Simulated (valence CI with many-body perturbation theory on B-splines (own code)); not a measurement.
# E1 line list for Sg3+

Method: configuration interaction combined with many-body perturbation theory (CI+MBPT): three valence electrons over a frozen Dirac-Fock core [Rn] 5f14, a basis of 7 s, 7 p, 8 d, 6 f, 4 g, 1 h functions for each j, with the one-electron correlation potential Σ1, the two-electron term Σ2, the three-electron term Σ3, Breit, model QED; selected CI, second order for the rest (own B-spline code, finite nucleus).

No measured levels were compared; by estimate terms of the open shell hold to 2 to 4 % of their energy, and close levels can change places; different configurations can be misplaced against each other by 1,000 to 8,000 cm⁻¹. The list stops below the first excitations out of the core.

Lines 301 to 350 of 600 in falling wavelength, among levels below 21.107 eV, chosen from the strongest by gf and those to the six lowest levels. Wavelengths and rates use the calculated energies, so an error of 2000 cm⁻¹ moves a line at 1206 Å by 2.4 % and its rate by three times that or more. Electric multipoles are in the length gauge, E1 and E2 with the static RPA response of the core. Weak lines are less certain than strong ones. Lines between different terms over intervals too small for the method are left out, as are lines whose strength nearly cancels. Where a level lies close to another of its J and parity, the split of strength between their lines is uncertain. The highest levels of a list are the least certain.

Levels are named by their leading jj configuration (3d3/2^4 stands for four electrons in 3d with j = 3/2), which in mixed levels can hold well under half, so a name can repeat and another be missing. Letters in brackets count levels of one name in rising energy.

```csv
λ vac (Å),Upper,Lower,A (s⁻¹),S (a.u.)
1206,(6d3/2^2 7d3/2) J=5/2,(6d3/2 7s 7p1/2) J=3/2 [a],1.36e+08,7.08e-01
1206,(6d5/2 7s 7p1/2) J=7/2,(6d3/2^2 6d5/2) J=5/2,3.35e+07,2.32e-01
1206,(6d3/2^2 7d5/2) J=3/2,(6d3/2 6d5/2 7p1/2) J=5/2 [b],2.42e+08,8.39e-01
1205,(6d3/2 7s 7p3/2) J=3/2 [b],(6d3/2 6d5/2^2) J=5/2 [a],5.30e+08,1.83e+00
1205,(6d3/2^2 7p3/2) J=1/2,(6d3/2^2 6d5/2) J=1/2,3.32e+08,5.73e-01
1204,(6d5/2^2 7p3/2) J=9/2,(6d3/2 6d5/2^2) J=7/2 [b],4.26e+08,3.67e+00
1201,(6d3/2^2 7d3/2) J=3/2 [b],(6d3/2 6d5/2 7p1/2) J=3/2 [b],2.20e+08,7.51e-01
1201,(6d3/2 6d5/2 7p1/2) J=1/2,(6d3/2^3) J=3/2,3.22e+07,5.50e-02
1200,(6d3/2 6d5/2 7p3/2) J=7/2 [d],(6d5/2^2 7s) J=5/2 [a],1.38e+08,9.43e-01
1200,(6d3/2 6d5/2 7p3/2) J=5/2 [a],(6d3/2 6d5/2^2) J=7/2 [a],5.65e+08,2.89e+00
1199,(6d5/2^2 7p1/2) J=3/2,(6d3/2^2 6d5/2) J=1/2,3.13e+07,1.07e-01
1198,(6d3/2 6d5/2 7p3/2) J=3/2 [c],(6d5/2^2 7s) J=5/2 [a],1.70e+08,5.79e-01
1197,(6d5/2^2 7p3/2) J=7/2 [b],(6d5/2^2 7s) J=7/2,2.14e+08,1.45e+00
1196,(6d5/2 7s 7p3/2) J=5/2 [a],(6d5/2^2 7s) J=3/2,1.66e+08,8.39e-01
1196,(6d5/2 7s 7p1/2) J=5/2,(6d3/2^2 7s) J=5/2,3.19e+07,1.61e-01
1195,(6d3/2^2 7p3/2) J=1/2,(6d3/2^2 6d5/2) J=3/2,5.38e+08,9.08e-01
1195,(6d3/2 6d5/2 7p3/2) J=1/2 [a],(6d3/2 6d5/2^2) J=1/2,6.51e+08,1.10e+00
1195,(6d3/2^2 7p3/2) J=5/2 [b],(6d3/2^2 6d5/2) J=3/2,7.82e+07,3.95e-01
1192,(6d3/2^2 7d5/2) J=7/2,(6d3/2 6d5/2 7p1/2) J=5/2 [b],1.31e+08,8.74e-01
1192,(6d3/2^2 7p3/2) J=3/2 [a],(6d3/2^2 6d5/2) J=5/2,3.24e+08,1.08e+00
1190,(6d3/2 6d5/2 8s) J=3/2,(6d3/2 6d5/2 7p1/2) J=5/2 [c],4.94e+08,1.64e+00
1190,(6d5/2^2 7p1/2) J=5/2,(6d3/2 6d5/2^2) J=7/2 [a],3.51e+08,1.75e+00
1190,(6d3/2^2 7d5/2) J=5/2,(6d3/2 6d5/2 7p1/2) J=7/2 [a],1.47e+08,7.35e-01
1189,(6d3/2 6d5/2 7p1/2) J=5/2 [c],(6d3/2^3) J=3/2,1.21e+07,6.01e-02
1188,(6d3/2 6d5/2 7p3/2) J=7/2 [b],(6d3/2 6d5/2 7s) J=5/2 [b],4.88e+08,3.23e+00
1185,(6d3/2^2 7p3/2) J=5/2 [a],(6d3/2^2 6d5/2) J=5/2,1.69e+08,8.34e-01
1185,(6d3/2^2 7d5/2) J=5/2,(6d3/2 6d5/2 7p1/2) J=5/2 [a],1.84e+08,9.08e-01
1185,(6d3/2 6d5/2 7p3/2) J=5/2 [d],(6d5/2^2 7s) J=5/2 [a],1.33e+08,6.53e-01
1185,(6d5/2^2 7p3/2) J=5/2 [a],(6d5/2^2 7s) J=3/2,4.06e+08,2.00e+00
1185,(6d3/2 7s 7p3/2) J=3/2 [b],(6d3/2 6d5/2 7s) J=3/2,4.85e+08,1.59e+00
1185,(6d3/2 7s 7p3/2) J=1/2,(6d3/2 6d5/2 7s) J=3/2,1.20e+09,1.98e+00
1182,(6d3/2 6d5/2 7p3/2) J=5/2 [b],(6d3/2 6d5/2^2) J=3/2 [a],4.83e+08,2.37e+00
1182,(6d5/2^2 7p1/2) J=1/2,(6d3/2 6d5/2^2) J=3/2 [b],1.02e+09,1.66e+00
1181,(6d3/2 6d5/2 7p3/2) J=3/2 [d],(6d3/2 6d5/2^2) J=5/2 [c],1.16e+09,3.79e+00
1180,(6d5/2 7s 7p3/2) J=3/2 [b],(6d5/2^3) J=5/2,1.01e+09,3.27e+00
1178,(6d3/2 7s 7p3/2) J=5/2,(6d3/2 7s^2) J=3/2,1.83e+08,8.83e-01
1176,(6d3/2^2 7d5/2) J=7/2,(6d3/2 6d5/2 7p1/2) J=7/2 [a],1.18e+08,7.59e-01
1176,(6d3/2 6d5/2 7d3/2) J=7/2,(6d3/2 6d5/2 7p1/2) J=9/2,1.05e+08,6.76e-01
1176,(6d3/2 7s 7p3/2) J=5/2,(6d3/2 6d5/2 7s) J=5/2 [a],1.71e+08,8.24e-01
1175,(6d3/2 6d5/2 7p3/2) J=7/2 [b],(6d3/2 6d5/2 7s) J=9/2,3.73e+08,2.39e+00
1172,(6d3/2^2 7d5/2) J=7/2,(6d3/2 6d5/2 7p1/2) J=5/2 [a],1.41e+08,8.97e-01
1172,(6d5/2^2 7p3/2) J=3/2 [a],(6d3/2 6d5/2^2) J=5/2 [b],2.86e+08,9.09e-01
1171,(6d3/2 6d5/2 7p3/2) J=7/2 [c],(6d3/2 6d5/2^2) J=9/2,5.74e+08,3.64e+00
1171,(6d3/2^2 7p3/2) J=7/2 [a],(6d3/2^2 6d5/2) J=5/2,3.15e+07,2.00e-01
1168,(6d3/2^2 7d5/2) J=9/2,(6d3/2 6d5/2 7p1/2) J=7/2 [a],3.16e+08,2.49e+00
1168,(6d3/2 6d5/2 8s) J=7/2 [b],(6d3/2 6d5/2 7p1/2) J=7/2 [b],1.73e+08,1.09e+00
1168,(6d3/2 6d5/2 7p3/2) J=7/2 [b],(6d3/2 6d5/2^2) J=7/2 [a],1.95e+08,1.22e+00
1168,(6d3/2 6d5/2 7p3/2) J=1/2 [c],(6d3/2 6d5/2 7s) J=1/2,6.29e+08,9.90e-01
1167,(6d5/2 7s 7p3/2) J=7/2 [a],(6d3/2 6d5/2^2) J=5/2 [b],1.43e+08,9.00e-01
1167,(6d3/2^2 8s) J=3/2,(6d3/2^2 7p1/2) J=3/2,2.15e+08,6.75e-01
```

Timing: the calculation behind this took 2.6 min of wall time on one thread of Arm Neoverse V1. The host was shared with other jobs, which can slow a run.
